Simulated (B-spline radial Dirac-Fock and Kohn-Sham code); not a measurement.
Compton profile of Pa⁸¹⁺

System: protactinium as Pa⁸¹⁺, configuration [He] 2s2 2p6.

Method: the impulse approximation on relativistic Hartree-Fock (Dirac-Fock) wave functions, averaged over the configuration. Computed with an atomic code on a B-spline grid. pz is in atomic units of momentum; subshell profiles are per electron, for a selection of subshells; open shells are spread over both j values by their weights.

```tsv
pz	J total	J 1s1/2	J 2s1/2	J 2p3/2
0	0.1539	0.00755	0.0265	0.0151
1.9	0.1534	0.00754	0.0262	0.0151
2.8	0.1527	0.00753	0.0259	0.0150
4.1	0.1513	0.00751	0.0252	0.0150
5.9	0.1484	0.00748	0.0240	0.0150
8.5	0.1427	0.00740	0.0215	0.0149
12	0.1322	0.00725	0.0175	0.0144
18	0.1093	0.00691	0.0107	0.0128
26	0.07735	0.00630	0.00437	0.00939
37	0.04427	0.00531	0.00116	0.00495
54	0.01951	0.00379	0.000660	0.00150
78	0.007826	0.00218	0.000538	0.000286
110	0.003035	0.00102	0.000264	4.35e-05
```

J(0) = 0.1539. The 2p3/2 subshell gives the largest part, 39 %.

Mean momentum ⟨p⟩ by subshell (a.u.): 1s1/2 109, 2s1/2 39.5, 2p1/2 51.0, 2p3/2 41.6.
